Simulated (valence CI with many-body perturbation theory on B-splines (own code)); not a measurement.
## Ds VII: electric-dipole lines

Level of theory: configuration interaction combined with many-body perturbation theory (CI+MBPT): four valence electrons over a frozen Dirac-Fock core [Rn] 5f14, a basis of 7 s, 7 p, 8 d, 6 f, 4 g, 1 h functions for each j, with the one-electron correlation potential Σ1, the two-electron term Σ2, the three-electron term Σ3, Breit, model QED; selected CI, second order for the rest, scaled by the run's own slope (own B-spline code, finite nucleus).

No measured spectrum was set against this ion. As an estimate, terms of the open shell hold to 2 to 4 % of their energy, and close levels can change places; different configurations can be misplaced against each other by 1,000 to 8,000 cm⁻¹. The list stops below the first excitations out of the core. The start configuration was taken from a lighter ion of the sequence.

Lines 201 to 250 of 600 in falling wavelength, among levels below 269920 cm⁻¹, chosen from the strongest by gf and those to the six lowest levels. Wavelengths and rates use the calculated energies, so an error of 2000 cm⁻¹ moves a line at 644.5 Å by 1.3 % and its rate by three times that or more. Electric multipoles are in the length gauge, E1 and E2 with the static RPA response of the core. Weak lines are less certain than strong ones. Lines between different terms over intervals too small for the method are left out, as are lines whose strength nearly cancels. Where a level lies close to another of its J and parity, the split of strength between their lines is uncertain. The highest levels of a list are the least certain.

Levels are named by their leading jj configuration (3d3/2^4 stands for four electrons in 3d with j = 3/2), which in mixed levels can hold well under half, so a name can repeat and another be missing. Letters in brackets count levels of one name in rising energy.

```csv
λ vac (Å),Upper,Lower,A (s⁻¹),S (a.u.)
644.5,(6d3/2 6d5/2^2 7p1/2) J=5 [b],(6d3/2^2 6d5/2^2) J=4 [c],7.35e+08,1.07e+00
643.6,(6d3/2^2 6d5/2 7p3/2) J=3 [e],(6d3/2^2 6d5/2 7s) J=4 [b],9.44e+08,8.69e-01
643.5,(6d3/2 6d5/2^2 7p1/2) J=3 [c],(6d3/2^2 6d5/2^2) J=4 [c],5.33e+08,4.91e-01
643.1,(6d3/2^3 7p3/2) J=3,(6d3/2^3 7s) J=2,1.92e+09,1.76e+00
642.5,(6d3/2 6d5/2^2 7p1/2) J=1 [b],(6d3/2^2 6d5/2^2) J=2 [c],7.18e+08,2.82e-01
641.7,(6d3/2^2 6d5/2 7p1/2) J=1 [a],(6d3/2^3 6d5/2) J=2,5.66e+07,2.21e-02
641.2,(6d3/2^2 6d5/2 7p3/2) J=5 [a],(6d3/2 6d5/2^3) J=4 [b],2.77e+08,3.96e-01
639.7,(6d3/2^2 6d5/2 7p3/2) J=3 [c],(6d3/2 6d5/2^3) J=4 [b],6.67e+08,6.04e-01
639.7,(6d3/2^2 6d5/2 7p3/2) J=2 [d],(6d3/2^2 6d5/2 7s) J=2 [b],3.46e+08,2.23e-01
639.5,(6d3/2 6d5/2^2 7p1/2) J=2 [a],(6d3/2^2 6d5/2^2) J=3 [b],8.55e+08,5.51e-01
638.8,(6d3/2^2 6d5/2 7p3/2) J=1 [b],(6d3/2 6d5/2^3) J=1 [b],7.17e+08,2.77e-01
638.8,(6d3/2^2 6d5/2 7p3/2) J=3 [e],(6d3/2^2 6d5/2 7s) J=3 [b],6.28e+08,5.65e-01
638.3,(6d3/2^2 6d5/2 7p3/2) J=3 [a],(6d3/2^2 6d5/2 7s) J=2 [a],5.32e+08,4.78e-01
637.8,(6d3/2^2 7s 7p1/2) J=3,(6d3/2^2 6d5/2^2) J=2 [d],3.96e+08,3.55e-01
637.6,(6d3/2^3 7p3/2) J=0,(6d3/2^3 7s) J=1,4.43e+09,5.67e-01
637.1,(6d3/2^2 6d5/2 7p3/2) J=6,(6d3/2^2 6d5/2 7s) J=5,5.83e+09,9.68e+00
636.9,(6d3/2 6d5/2^2 7p1/2) J=4 [a],(6d3/2^2 6d5/2^2) J=5,6.84e+08,7.85e-01
636.8,(6d3/2^2 6d5/2 7p3/2) J=4 [b],(6d3/2 6d5/2^3) J=4 [b],2.05e+08,2.35e-01
636.8,(6d3/2^2 6d5/2 7p1/2) J=4 [a],(6d3/2^3 6d5/2) J=4,1.04e+08,1.19e-01
636.6,(6d3/2^2 6d5/2 7p3/2) J=4 [c],(6d3/2^2 6d5/2 7s) J=5,5.49e+08,6.29e-01
635.9,(6d3/2^3 7p3/2) J=2,(6d3/2^3 7s) J=2,1.03e+09,6.51e-01
635.6,(6d3/2^2 6d5/2 7p3/2) J=2 [a],(6d3/2^2 6d5/2 7s) J=2 [a],2.14e+09,1.36e+00
635.4,(6d3/2^2 6d5/2 7p1/2) J=2 [b],(6d3/2^3 6d5/2) J=3,1.23e+09,7.76e-01
632.5,(6d3/2 6d5/2^2 7p1/2) J=4 [b],(6d3/2^2 6d5/2^2) J=3 [b],3.85e+08,4.32e-01
632.4,(6d3/2 6d5/2^2 7p1/2) J=4 [c],(6d3/2^2 6d5/2^2) J=4 [c],4.00e+08,4.50e-01
632.3,(6d3/2 6d5/2^2 7p1/2) J=5 [a],(6d3/2^2 6d5/2^2) J=6,9.02e+08,1.24e+00
632.1,(6d3/2^2 6d5/2 7p3/2) J=4 [c],(6d3/2 6d5/2^3) J=4 [b],8.70e+08,9.76e-01
631.9,(6d5/2^3 7p1/2) J=1,(6d3/2^2 6d5/2^2) J=0 [b],5.35e+08,2.00e-01
631.6,(6d3/2 6d5/2^2 7p1/2) J=3 [d],(6d3/2^3 7s) J=2,1.01e+09,8.78e-01
631.1,(6d3/2 6d5/2^2 7p1/2) J=1 [a],(6d3/2^2 6d5/2^2) J=2 [b],1.03e+09,3.84e-01
630.9,(6d3/2^2 6d5/2 7p3/2) J=4 [b],(6d3/2 6d5/2^3) J=3 [c],3.96e+08,4.41e-01
630.3,(6d3/2^2 6d5/2 7p3/2) J=4 [a],(6d3/2 6d5/2^3) J=3 [b],1.72e+09,1.92e+00
630.0,(6d3/2^2 6d5/2 7p1/2) J=5,(6d3/2^3 6d5/2) J=4,8.10e+08,1.10e+00
630.0,(6d3/2 6d5/2^2 7p1/2) J=1 [c],(6d3/2 6d5/2^3) J=0,6.49e+08,2.40e-01
629.1,(6d3/2^2 6d5/2 7p3/2) J=5 [b],(6d3/2^2 6d5/2 7s) J=5,2.31e+09,3.13e+00
628.2,(6d3/2 6d5/2^2 7p1/2) J=2 [d],(6d3/2^2 6d5/2^2) J=2 [d],9.79e+08,5.99e-01
627.7,(6d3/2^2 6d5/2 7p3/2) J=2 [c],(6d3/2 6d5/2^3) J=3 [c],3.81e+08,2.32e-01
627.2,(6d3/2^2 6d5/2 7p3/2) J=2 [b],(6d3/2^2 6d5/2 7s) J=1 [a],6.67e+08,4.06e-01
627.2,(6d3/2 6d5/2 7s 7p1/2) J=4,(6d3/2^2 6d5/2 7s) J=5,1.23e+09,1.34e+00
626.5,(6d5/2^3 7p1/2) J=1,(6d3/2 6d5/2^3) J=1 [b],1.08e+09,3.93e-01
625.9,(6d3/2^2 6d5/2 7p3/2) J=3 [b],(6d3/2^2 6d5/2 7s) J=2 [a],3.87e+08,3.28e-01
625.9,(6d3/2^2 6d5/2 7p3/2) J=5 [a],(6d3/2^2 6d5/2 7s) J=4 [a],4.81e+09,6.41e+00
625.9,(6d3/2^3 7p3/2) J=1,(6d3/2^3 7s) J=1,2.61e+09,9.46e-01
625.8,(6d3/2 6d5/2^2 7p1/2) J=2 [c],(6d3/2^3 7s) J=1,1.10e+09,6.65e-01
624.8,(6d3/2^2 6d5/2 7p3/2) J=3 [a],(6d3/2 6d5/2^3) J=3 [b],5.26e+08,4.43e-01
624.7,(6d3/2^2 6d5/2 7p3/2) J=5 [b],(6d3/2 6d5/2^3) J=4 [b],4.64e+08,6.14e-01
624.4,(6d3/2^2 6d5/2 7p3/2) J=3 [c],(6d3/2^2 6d5/2 7s) J=4 [a],6.23e+08,5.24e-01
624.4,(6d3/2^2 6d5/2 7p3/2) J=3 [d],(6d3/2 6d5/2^3) J=3 [c],3.99e+08,3.35e-01
622.3,(6d3/2^2 6d5/2 7p3/2) J=2 [a],(6d3/2 6d5/2^3) J=3 [b],6.94e+08,4.12e-01
622.1,(6d3/2^2 6d5/2 7p3/2) J=2 [d],(6d3/2 6d5/2^3) J=2 [b],3.10e+08,1.84e-01
```

The run behind this took 5.1 min on one thread of Arm Neoverse V1. The host was shared, so the time is rough.
